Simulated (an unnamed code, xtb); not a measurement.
## F2H2SiSn: which of two structures lies lower

Structure X: a singlet given by its coordinates. Structure Y: `F[SiH2][Sn][F]`, a singlet. Both are isolated molecules in the gas phase, relaxed with PBE0-D3(BJ)/def2-SVP; the shapes shown needn't be the lowest conformers.

X (Å):

```xyz
6

F    -3.7196   -0.5563    2.0490
F    -3.4967   -0.4124   -0.4859
Si   -2.7504    0.0133    0.8867
Sn   -0.6833    1.3993    1.0819
H    -1.1905    1.2216    2.7801
H    -2.8808    1.6357    0.9360
```

Close contacts (Å): F1–Si3 1.62, F2–Si3 1.62, Si3–Sn4 2.50, Si3–H6 1.63, Sn4–H5 1.78, Sn4–H6 2.22.

Y (Å):

```yaml
atoms:
  - { symbol: F, position_ang: [-2.5999, 1.0585, 2.3236] }
  - { symbol: F, position_ang: [0.9689, -1.7256, 1.1469] }
  - { symbol: Si, position_ang: [-1.0826, 0.4507, 2.1836] }
  - { symbol: Sn, position_ang: [-0.9656, -1.8244, 0.7787] }
  - { symbol: H, position_ang: [-0.2342, 1.5063, 1.5412] }
  - { symbol: H, position_ang: [-0.5555, 0.2368, 3.5703] }
```

Energies in hartree; the thermal terms are from PBE0-D3(BJ)/def2-SVP harmonic frequencies (ideal gas, rigid rotor, one conformer each, 298.15 K, 1 atm) and include the zero-point energy:

|  | X | Y |
| --- | --- | --- |
| E, CCSD(T)/def2-TZVP | −703.479093 | −703.471874 |
| zero-point energy | 0.019295 | 0.021070 |
| H(298 K) − E | 0.026179 | 0.028366 |
| G(298 K) − E | −0.012372 | −0.011908 |

Q: Work out ΔE, ΔE₀, ΔH and ΔG for X → Y in kJ/mol (1 Eh = 2625.50 kJ/mol) and the equilibrium ratio [Y]/[X].

A: 1. ΔE = −703.471874 − (−703.479093) = +0.007219 Eh = +18.95 kJ/mol.
2. ΔE₀ = ΔE + ΔZPE = +0.007219 + (+0.001775) Eh = +23.61 kJ/mol.
3. ΔH = ΔE + (+0.002187) Eh = +24.70 kJ/mol.
4. ΔG = ΔE + (+0.000464) Eh = +20.17 kJ/mol, so ΔS = (ΔH − ΔG)/T = +15.2 J/(mol K).
5. kT = 0.9442 mEh, so K = [Y]/[X] = exp(−ΔG/kT) = exp(−8.14) ≈ 2.9 × 10^−4.

Structure X is favoured at this temperature. An error of 4 kJ/mol in ΔG would change K by a factor of 5. HF/def2-TZVP gave ΔE the other sign. Mirror images and further conformers aren't counted.

Other levels gave ΔE = +17.0 (PBE0-D3(BJ)/def2-SVP); −7.9 (HF/def2-TZVP); +19.5 (MP2/def2-TZVP) kJ/mol. The correlated steps freeze 11 core orbitals; the filled d shell of Sn is correlated, in a basis made for valence electrons. Atoms past krypton carry core potentials in the def2 sets, without spin–orbit terms. Programs: unnamed code.

The unnamed code was a development build.
